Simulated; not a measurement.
Basis-set extrapolation for C$_{7}$H$_{12}$ (`CC1=CCCCC1`) (PBE0-D4/def2-TZVP geometry, frozen core). Multiplicity 1, RHF reference.

```csv
,def2-TZVPP,def2-QZVPP
HF,-272.146594,-272.158839
MP2 correlation,-1.184246,-1.257645
CCSD(T) correlation,-1.300087,not run
```

Energies in hartree. Use E(X) = E(∞) + A·exp(−7.88·√X) for Hartree–Fock and E(X) = E(∞) + B·X^(−2.97) for correlation, with X = 3 and 4, and add CCSD(T) minus MP2 of the smaller set to the MP2 limit.

Task: What is the CCSD(T) energy at the basis-set limit?

Result: HF limit: -272.158839 + (-0.012245) × 0.13774 = -272.16053. MP2 limit: -1.257645 + (-0.073399) × 0.74074 = -1.31201. Higher-order term: -1.300087 − (-1.184246) = -0.11584. Total: -273.58838 hartree, 3.86 eV below CCSD(T)/def2-TZVPP.

Wall-clock time of a run on this molecule: PBE0-D4/def2-TZVP relaxation, 25 s. It ran on one NVIDIA H100 GPU, with 2 threads of AMD EPYC 7R13. Shared host and GPU; development build.
